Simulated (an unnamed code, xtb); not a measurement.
## C4H11FSi: 9 structures ranked

9 gas-phase structures of C4H11FSi, found in a search over its isomers (lower ones may exist). Each was relaxed with GFN2-xTB; where two conformers were screened, the lower at r2SCAN-D4/def2-SVP is listed:

A. `CC[SiH](F)CC`, a singlet
B. `CC(C)C[SiH2]F`, a singlet
C. `CCCC[SiH2]F`, a singlet
D. `CC[Si](C)(C)F`, a singlet
E. `CC(C)[Si@H](C)F`, a singlet
F. `CC(C)(F)C[SiH3]`, a singlet
G. `CC[C@H](C)[SiH2]F`, a singlet
H. `CCC[Si@H](C)F`, a singlet
I. `CC(C)(C)[SiH2]F`, a singlet

Which do you expect lowest at r2SCAN-D4/def2-SVP, and how would the others follow?

Calculated order at r2SCAN-D4/def2-SVP: D (0.0), H (49.5), E (52.2), A (62.1), B (93.9), C (98.0), I (98.9), G (103.7), F (244.3) kJ/mol. Less than 1 kcal/mol parts H and E; B and C; C and I, so the order within those pairs means little.

Energies above the lowest of each column, in kJ/mol; the last columns are at B3LYP/6-31G* geometries and were run for some of them only (a dash: not run or not comparable):

| structure | GFN2-xTB | HF/STO-3G | r2SCAN-D4/def2-SVP | B3LYP/6-31G* | CCSD(T)/def2-SVP + ΔMP2/def2-TZVPP |
| --- | --- | --- | --- | --- | --- |
| D | 64.9 | 0.0 | 0.0 | 0.0 | 0.0 |
| H | 32.9 | 48.6 | 49.5 | 46.2 | 46.3 |
| E | 35.8 | 56.5 | 52.2 | 52.1 | – |
| A | 43.2 | 58.5 | 62.1 | – | – |
| B | 0.0 | 100.5 | 93.9 | – | – |
| C | 6.0 | 95.7 | 98.0 | – | – |
| I | 3.1 | 110.4 | 98.9 | – | – |
| G | 8.6 | 106.9 | 103.7 | – | – |
| F | 159.3 | 162.5 | 244.3 | – | – |

CCSD(T)/def2-SVP + ΔMP2/def2-TZVPP puts D lowest of those it was run on; GFN2-xTB picks B. Flexible structures stand in one conformer each, not always the lowest. Frequencies (B3LYP/6-31G*) were run for D, H alone. ΔMP2 is the change of the MP2 energy from the smaller to the larger basis.

Over these structures GFN2-xTB departs from r2SCAN-D4/def2-SVP by 47.2 kJ/mol on average once a common shift is removed. The r2SCAN-D4/def2-SVP energy: about 3.3 s on a shared host (unnamed code, xtb 6.7.1 (Pople sets with spherical d functions)).

Hardware for the timed runs behind this: 2 threads of Arm Neoverse V1. The machines were shared with other jobs. The unnamed code was a development build.
